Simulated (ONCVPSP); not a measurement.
**PW91 ONCV dataset for Th (Z = 90), scalar-relativistic all-electron reference.**

```
Element                 : thorium (Th)
Generator               : ONCVPSP 4.0.1
Type                    : optimised norm-conserving Vanderbilt (ONCV)
Functional              : PW91
Relativity              : scalar-relativistic
Frozen core             : [Xe] 4f14 5d10
Valence charge          : 12
Reference configuration : 6s2 6p6 6d2 (charge +2)
Partial waves           : 6s: rc 1.75 bohr, ncon 4, nbas 7, qcut 3.1 1/bohr, 1 projector; 6p: rc 1.85 bohr, ncon 4, nbas 8, qcut 5.2 1/bohr, 1 projector; 6d: rc 2.55 bohr, ncon 4, nbas 7, qcut 3.5 1/bohr, 2 projectors, debl 0.4 Ha; f scattering state at 0.27 Ha: rc 2.10 bohr, ncon 3, nbas 7, qcut 5.8 1/bohr, 2 projectors, debl 0.4 Ha
Local potential         : polynomial inside 1.50 bohr (lpopt 4, dvloc0 4 Ha)
Core correction         : Teter function, fcfact 5.5, rcfact 1.35
```

In the d channel the program set the typed energies aside and used -0.549, 0.250 Ha. In the f channel the program set the typed energies aside and used -0.613, 0.250 Ha.

Calculated quality:

* Cutoffs needed: 38 Ha and 45 Ha (the cutoffs (Ha) at which the residual kinetic energy of the hardest occupied pseudo-wave falls to 1 and 0.1 mHa per electron)
* Ghost test: no bound ghost flagged; no localised positive-energy state flagged
* Largest excitation error: +1497 meV (all-electron minus pseudo) for 6s2 6p6 6d1 7s2, out of 4 test configurations
* rms error of d²Exc/dni dnj: 5.69 mHa without and 0.82 mHa with the model core

Generation and tests took about 8.8 s on one core of a shared server CPU.
